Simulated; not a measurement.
Reaction (cleavage of the Si–Si bond): `C=C[Si](F)(F)[SiH3]` + `O[Si]O[SiH3]` → `[SiH3]O[Si]O[SiH3]` + `C=C[SiH](F)F`

Calculated with an electronic-structure code (gas phase, PBE0-D4/def2-TZVP geometries, no zero-point term in ΔE). CCSD(T)/CBS adds triple-zeta CCSD(T) − MP2 to the extrapolated MP2 energy (def2 sets, frozen cores). This one scheme is used for every species. DFT in def2-TZVPP. Each species was taken in one conformer, which may not be the lowest.

`C=C[Si](F)(F)[SiH3]`:

Z-matrix (Å, degrees):
```
Si
C 1 1.843
F 1 1.596 2 109.2
F 1 1.597 2 107.7 3 -115.7
Si 1 2.343 2 115.5 3 122.3
C 2 1.331 1 122.3 3 125.7
H 2 1.089 1 119.0 3 -56.1
H 5 1.488 1 109.2 2 -56.4
H 5 1.486 1 110.6 2 -176.7
H 5 1.487 1 109.4 2 62.6
H 6 1.086 2 122.1 1 178.8
H 6 1.086 2 121.6 1 -1.6
```

`O[Si]O[SiH3]`:

```xyz
8

O    -2.418   -0.964   -0.985
Si   -0.979   -1.514   -0.413
O    -0.201   -0.091   -0.078
Si    1.221    0.505    0.498
H    -2.558   -0.012   -1.029
H     1.846    1.351   -0.550
H     2.145   -0.602    0.857
H     0.944    1.328    1.701
```

`[SiH3]O[Si]O[SiH3]`:

Cartesian coordinates in Å:
```
Si 2.598 -1.275 0.091
O 1.095 -0.627 -0.051
Si -0.347 -0.669 -0.831
O -1.139 0.542 -0.058
Si -2.529 1.408 0.075
H 2.785 -2.381 -0.884
H 2.766 -1.799 1.468
H 3.603 -0.215 -0.169
H -3.065 1.246 1.448
H -3.537 0.932 -0.908
H -2.229 2.838 -0.181
```

`C=C[SiH](F)F`:

Z-matrix (Å, degrees):
```
Si
C 1 1.838
F 1 1.589 2 110.2
F 1 1.590 2 108.6 3 -117.6
H 1 1.476 2 115.1 3 121.1
C 2 1.331 1 122.2 3 122.3
H 2 1.089 1 119.1 3 -58.4
H 6 1.086 2 121.7 1 -0.8
H 6 1.086 2 122.1 1 179.5
```

```json
{"level": "PBE-D4", "ΔE (kJ/mol)": "-74.8", "difference from CCSD(T)/CBS": "30.5"}
{"level": "r2SCAN-D4", "ΔE (kJ/mol)": "-96.5", "difference from CCSD(T)/CBS": "8.8"}
{"level": "PBE0-D4", "ΔE (kJ/mol)": "-85.3", "difference from CCSD(T)/CBS": "20.0"}
{"level": "ωB97X-V", "ΔE (kJ/mol)": "-99.1", "difference from CCSD(T)/CBS": "6.2"}
{"level": "PBE", "ΔE (kJ/mol)": "-76.1", "difference from CCSD(T)/CBS": "29.2"}
{"level": "r2SCAN", "ΔE (kJ/mol)": "-96.9", "difference from CCSD(T)/CBS": "8.4"}
{"level": "CCSD/def2-TZVPP", "ΔE (kJ/mol)": "-109.5", "difference from CCSD(T)/CBS": "-4.2"}
{"level": "HF/def2-QZVPP", "ΔE (kJ/mol)": "-137.4", "difference from CCSD(T)/CBS": "-32.1"}
{"level": "HF/CBS(def2)", "ΔE (kJ/mol)": "-137.9", "difference from CCSD(T)/CBS": "-32.6"}
{"level": "MP2/CBS(def2)", "ΔE (kJ/mol)": "-113.0", "difference from CCSD(T)/CBS": "-7.7"}
{"level": "CCSD(T)/CBS", "ΔE (kJ/mol)": "-105.3", "difference from CCSD(T)/CBS": "0"}
```

Largest T1 diagnostic among the species: 0.014.

From PBE to PBE0 (25 % exact exchange), in def2-TZVPP and without D4, ΔE moves by −10.5 kJ/mol. In def2-TZVPP, CCSD(T) changes the Hartree–Fock value by +28.8 kJ/mol (the triples alone add +4.0 kJ/mol) and MP2 changes it by +21.1 kJ/mol.

CCSD(T)/CBS has its own doubt, a few kJ/mol and more with outer-core shells, so smaller differences from it don't rank the levels.

Wall times of runs on species here (8 to 12 atoms): PBE0-D4/def2-TZVPP single point (4 runs), 2.7 to 4.4 s each on 2 to 4 threads, plus one NVIDIA H100 GPU for one of the runs; r2SCAN-D4/def2-TZVPP single point (4 runs), 3.4 to 8 s each on 2 to 4 threads, plus one NVIDIA H100 GPU for one of the runs; wB97X-V/def2-TZVPP single point (4 runs), 5.5 to 13 s each on 2 to 4 threads, plus one NVIDIA H100 GPU for one of the runs; MP2/def2-QZVPP single point (3 runs), 4.8 to 32 s each on 2 to 4 threads, plus one NVIDIA H100 GPU for one of the runs; PBE0-D4/def2-TZVP relaxation (4 runs), 26 to 66 s each on 2 to 4 threads, plus one NVIDIA H100 GPU for one of the runs; PBE0-D4/def2-TZVP vibrational analysis (3 runs), 83 s to 3.5 min each on 2 to 4 threads. They ran on AMD EPYC 7R13 or Intel Xeon Platinum 8488C (where recorded). Some hosts and some GPUs were shared with other jobs. The program was a development build.
